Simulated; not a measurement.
A set of 12 reactions (atomization), with CCSD(T)/CBS values in kJ/mol:

```csv
reaction,ΔE
`[AlH2][CH2][SiH2][SeH]` → Al• + C• + 7 H• + Se• + Si•,3386.7
`ClC1BC1` → B• + 2 C• + Cl• + 4 H•,2931.7
`C[SiH2]CCCl` → 3 C• + Cl• + 9 H• + Si•,5042.9
`N#Cc1ccco1` → 5 C• + 3 H• + N• + O•,4959.8
`F[CH2][SnH2][F]` → C• + 2 F• + 4 H• + Sn•,2534.1
`O[CH2][GaH2]` → C• + Ga• + 5 H• + O•,2479.9
`N#S(F)(F)F` → 3 F• + N• + S•,1359.1
`[OH][Al]([Cl])[Cl]` → Al• + 2 Cl• + H• + O•,1809.7
`C[CH2][In][Br]`• → Br• + 2 C• + 5 H• + In•,3001.2
`O[SiH2][AlH2]` → Al• + 5 H• + O• + Si•,2356.0
`OB1OC1S` → B• + C• + 3 H• + 2 O• + S•,3222.1
`C[NH][Ge]([Cl])([NH]C)[NH]C` → 3 C• + Cl• + Ge• + 12 H• + 3 N•,7229.9
```

Program: an electronic-structure code. Geometries: PBE0-D4/def2-TZVP. ΔE: electronic, gas phase. CBS: MP2 limit from def2 TZ/QZ plus the TZ coupled-cluster correction, frozen cores. This one scheme is used for every species, atoms too. Functionals use def2-TZVPP. B3LYP here is the variant with VWN-RPA as its local correlation; programs differ in this. Open shells (•) are unrestricted, without spin–orbit coupling. Spin–orbit coupling would lower the free atoms: a little for Al, B, C, Cl, F, O, S, Si; clearly for Br, Ga, Ge, Se; strongly for In, Sn. def2 core potentials past Kr. For Br, Ga, Ge, In, Se, Sn outer-core shells are correlated without core-valence functions, so the limit isn't a true one: a few kJ/mol of doubt a bond, and 10 to 20 or more in all where bonds break to atoms. Scalar relativity is left out up to krypton. One conformer a species, not always the lowest. Close contacts that the SMILES don't draw, and that count in the energies: Se···Al 2.70 Å in `[AlH2][CH2][SiH2][SeH]`.

Q: Give the mean, mean absolute and largest difference (level minus CCSD(T)/CBS, kJ/mol) for: PBE-D4, r2SCAN-D4, PBE0-D4, B3LYP-D4, ωB97X-V, ωB97M-V, r2SCAN, HF/def2-TZVPP, MP2/def2-TZVPP, CCSD(T)/def2-TZVPP, HF/def2-QZVPP, SCS-MP2/def2-QZVPP, HF/CBS(def2), CCSD/CBS(def2). (Estimate.)

A: the program gave:
```csv
level,mean,mean absolute,largest
PBE-D4,75.7,86.1,291.1
r2SCAN-D4,11.9,24.3,58.4
PBE0-D4,3.3,37.3,110.4
B3LYP-D4,-12.3,21.5,-49.1
ωB97X-V,9.6,13.9,32.3
ωB97M-V,6.1,19.2,42.8
r2SCAN,7.0,24.3,52.6
HF/def2-TZVPP,-983.0,983.0,-2163.5
MP2/def2-TZVPP,-26.2,53.2,-106.9
CCSD(T)/def2-TZVPP,-95.5,95.5,-195.2
HF/def2-QZVPP,-977.4,977.4,-2155.0
SCS-MP2/def2-QZVPP,11.2,22.4,72.8
HF/CBS(def2),-976.6,976.6,-2153.5
CCSD/CBS(def2),-58.4,58.4,-127.2
```

The largest T1 diagnostic in the set is 0.018, for Al• (customary mark 0.045).

CCSD(T)/CBS is a level of theory with its own doubt, and the functionals carry their triple-zeta basis error, so these figures describe this set and don't rank the functionals.

Wall times of runs on species here (5 to 20 atoms): PBE-D4/def2-TZVPP single point (12 runs), 0.7 to 7.5 s each on 2 to 6 threads, plus one NVIDIA H100 GPU for one of the runs; B3LYP-D4/def2-TZVPP single point (12 runs), 0.95 to 14 s each on 2 to 6 threads, plus one NVIDIA H100 GPU for one of the runs; B97M-V/def2-TZVPP single point (9 runs), 1.5 to 14 s each on 2 to 4 threads; wB97M-V/def2-TZVPP single point (12 runs), 2.2 to 41 s each on 2 to 6 threads, plus one NVIDIA H100 GPU for one of the runs; PBE0-D4/def2-TZVP relaxation (12 runs), 6 to 53 s each on 2 to 6 threads, plus one NVIDIA H100 GPU for 2 of the runs; PBE0-D4/def2-TZVP vibrational analysis (9 runs), 14 s to 3.2 min each on 2 to 4 threads. They ran on various AMD EPYC, Arm Neoverse and Intel Xeon processors (where recorded). Some hosts and some GPUs were shared with other jobs. The program was a development build.
